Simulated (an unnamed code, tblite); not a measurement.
Cost and result up the ladder for trans-Ni(CN)2(CNMe)2 (C6H6N4Ni) (17 atoms). The state is a singlet with charge 0. Geometry: PBE-D4/def2-SVP.

```xyz
17

Ni   -0.001    0.005    0.001
C    -0.925   -1.509   -0.575
N    -1.512   -2.465   -0.938
C     0.238    0.513   -1.716
N     0.395    0.842   -2.834
C     0.577    1.236   -4.173
H     1.569    0.895   -4.535
H     0.530    2.341   -4.256
H    -0.209    0.789   -4.814
C     0.920    1.521    0.578
N     1.497    2.482    0.943
C    -0.238   -0.507    1.718
N    -0.391   -0.840    2.835
C    -0.574   -1.245    4.171
H    -1.494   -0.782    4.582
H     0.291   -0.926    4.788
H    -0.674   -2.348    4.225
```

The unnamed code on 2 threads of AMD EPYC 7R13 on a shared host and a share (18 GiB) of an NVIDIA H100 80GB HBM3; xTB runs through tblite. Times are rough, summed over both states, and most runs start from the orbitals of an earlier one. No level here is sound enough to serve as a yardstick. The other state is a doublet.

The xTB rows come from tblite.

Run but left out: HF/def2-TZVP (singlet: restricted singlet, unstable towards broken spin symmetry); PBE-QIDH/def2-TZVP (singlet: restricted singlet, unstable in another Hartree–Fock run and untested here).

Raw xTB energies of ions are shifted by several eV.

```tsv
level	functions	wall time
GFN2-xTB	55	-
GFN1-xTB	61	-
r2SCAN0-D4/def2-TZVP	391	12 s
r2SCAN-D4/def2-TZVP (with forces)	391	18 s
PBE-D4/def2-TZVP	391	19 s
PBE0-D4/def2-TZVP (with forces)	391	69 s
```

(1) Estimate what each level gives for the vertical IE (eV).

Results:

(1) 
```
                            level  vertical IE (eV)                                  remarks
                         GFN2-xTB             12.85                                        –
                         GFN1-xTB             13.68                                        –
             r2SCAN0-D4/def2-TZVP              8.89  restricted SCF unstable in HF (singlet)
r2SCAN-D4/def2-TZVP (with forces)              8.88  restricted SCF unstable in HF (singlet)
                 PBE-D4/def2-TZVP              8.85  restricted SCF unstable in HF (singlet)
  PBE0-D4/def2-TZVP (with forces)              9.06  restricted SCF unstable in HF (singlet)
```
